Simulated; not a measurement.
Results of a calculation; reference values are marked as such.
Task: Fl0.2+, 113.8 electrons, occupied as [Xe] 4f14 5d10 5f14 6s1.8 6p6 6d10 7s2 7p2 (fractional occupations, a model configuration). Level of theory: Dirac Kohn-Sham, LDA (Slater exchange, Perdew-Wang correlation), spin-unpolarised, spherical densities, finite nucleus; open shells fill j = l - 1/2 first; Fermi nuclear charge, rms radius 6.1 fm (estimated from 0.836 A^(1/3) + 0.57 fm) (a radial shooting solver on a logarithmic mesh with Libxc functionals). Some entries of the table are withheld. Estimate them.

| orbital | occ. | eigenvalue (hartree) | r(max) (bohr) |
|---|---|---|---|
| 1s1/2 | 2 | -7378.455 | 0.005027 |
| 2s1/2 | 2 | -1512.492 | (1) |
| 2p1/2 | 2 | -1477.950 | 0.02145 |
| 2p3/2 | 4 | -1036.968 | 0.03386 |
| 3s1/2 | 2 | -406.9509 | 0.09667 |
| 3p1/2 | 2 | -389.1378 | (2) |
| 3p3/2 | 4 | -282.2089 | (3) |
| 3d3/2 | 4 | -253.3333 | (4) |
| 3d5/2 | 6 | -235.4830 | (5) |
| 4s1/2 | 2 | -117.2664 | 0.2143 |
| 4p1/2 | 2 | -108.3484 | 0.2082 |
| 4p3/2 | 4 | -77.70128 | 0.2519 |
| 4d3/2 | 4 | -63.61109 | 0.2378 |
| 4d5/2 | 6 | -58.76130 | 0.2489 |
| 4f5/2 | 6 | -40.28067 | 0.2027 |
| 4f7/2 | 8 | -38.84496 | 0.2074 |
| 5s1/2 | 2 | -31.01972 | 0.4257 |
| 5p1/2 | 2 | -26.95880 | 0.4283 |
| 5p3/2 | 4 | -18.03124 | 0.5101 |
| 5d3/2 | 4 | -12.06528 | 0.5254 |
| 5d5/2 | 6 | -10.81824 | 0.5481 |
| 6s1/2 | 1.8 | -5.93166 | 0.8375 |
| 6p1/2 | 2 | -4.42090 | (6) |
| 5f5/2 | 6 | -3.73810 | 0.5841 |
| 5f7/2 | 8 | -3.46613 | 0.5962 |
| 6p3/2 | 4 | -2.46969 | (7) |
| 6d3/2 | 4 | -0.72188 | (8) |
| 7s1/2 | 2 | -0.56277 | 1.896 |
| 6d5/2 | 6 | -0.56049 | (9) |
| 7p1/2 | 2 | -0.25131 | 2.222 |
| 7p3/2 | 0 | -0.10423 | 3.117 |

Result: 
(1) 2s1/2 r(max) (bohr): 0.03345
(2) 3p1/2 r(max) (bohr): 0.08755
(3) 3p3/2 r(max) (bohr): 0.1115
(4) 3d3/2 r(max) (bohr): 0.08411
(5) 3d5/2 r(max) (bohr): 0.08991
(6) 6p1/2 r(max) (bohr): 0.8745
(7) 6p3/2 r(max) (bohr): 1.065
(8) 6d3/2 r(max) (bohr): 1.252
(9) 6d5/2 r(max) (bohr): 1.328

Cost: the run behind this took 0.28 s (wall time) on one thread (processor not recorded).
